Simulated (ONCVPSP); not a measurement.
## Before and after: ONCV potential for radium (Ra)

- Element: radium
- Generator: ONCVPSP 4.0.1
- Type: optimised norm-conserving Vanderbilt (ONCV)
- Functional: LDA (Perdew-Wang 92)
- Relativity: scalar-relativistic
- Frozen core: [Xe] 4f14 5d10
- Valence charge: 10
- Reference configuration: 6s2 6p6 6d0.5 7s1.5
- Partial waves: 6s+7s: rc 2.75 bohr, ncon 4, nbas 8, qcut 5.4 1/bohr, 2 projectors; 6p: rc 3.30 bohr, ncon 4, nbas 8, qcut 4.9 1/bohr, 2 projectors, debl 3.6 Ha; 6d: rc 3.25 bohr, ncon 3, nbas 6, qcut 3.1 1/bohr, 2 projectors, debl 3.3 Ha; f scattering state at 0.09 Ha: rc 3.20 bohr, ncon 3, nbas 7, qcut 3.9 1/bohr, 1 projector
- Local potential: polynomial inside 2.50 bohr (lpopt 5, dvloc0 1 Ha)
- Core correction: Teter function, fcfact 4.75, rcfact 1.45

Change: local potential polynomial inside 2.50 bohr (lpopt 5, dvloc0 3 Ha).

Cutoffs: the cutoffs (Ha) at which the residual kinetic energy of the hardest occupied pseudo-wave falls to 1 and 0.1 mHa per electron; they do not see the model core or the augmentation charge, which bear on the density cutoff. Errors are all-electron minus pseudo energies relative to the spin-unpolarised reference configuration.

**Question.** Predict the effect on cutoff, ghosts and configuration errors.

**Answer.** The potential gets neither clearly harder nor softer (8.3 Ha and 10 Ha → 8.3 Ha and 10 Ha); a bound ghost appears in s, which as a rule spoils a file; the errors of the 3 common tests hardly move. In the separable form a ghost depends on how the local part lies against the semilocal potential of the channel, so the choice of the local part can create or remove one.

```csv
quantity,base,changed
"cutoff, loose",8.3 Ha,8.3 Ha
"cutoff, tight",10 Ha,10 Ha
bound ghosts,none,s
GHOST(+) flags under 300 eV,none,none
tests with a reliable result,3 of 4,3 of 4
"error for 6s2 6p6 6d0 7s2, meV [ΔE -1.00 eV]",+0.6,+0.5
"error for 6s2 6p6 6d0 7s1, meV [ΔE 4.64 eV]",+0.3,+0.1
"error for 6s2 6p6 6d1 7s1, meV [ΔE 1.01 eV]",-2.1,-2.2
s: phases at 2.80 bohr within 0.05 rad from the reference energy up to (Ha; the scan ends near 5),3.7,3.6
p: phases at 3.35 bohr within 0.05 rad from the reference energy up to (Ha; the scan ends near 5),0.1,0.2
d: phases at 3.31 bohr within 0.05 rad from the reference energy up to (Ha; the scan ends near 5),n/a,n/a
f: phases at 3.25 bohr within 0.05 rad from the reference energy up to (Ha; the scan ends near 5),0.3,0.3
"rms error of d²Exc/dni dnj with the model core, mHa",0.42,0.43
```

 A true bound ghost makes a file unfit for plane-wave use even where its test errors are small: the radial tests pick states by their node count and pass the ghost by.

Two timed runs behind this took 6.6 s of wall time each, on one thread (processor not recorded).
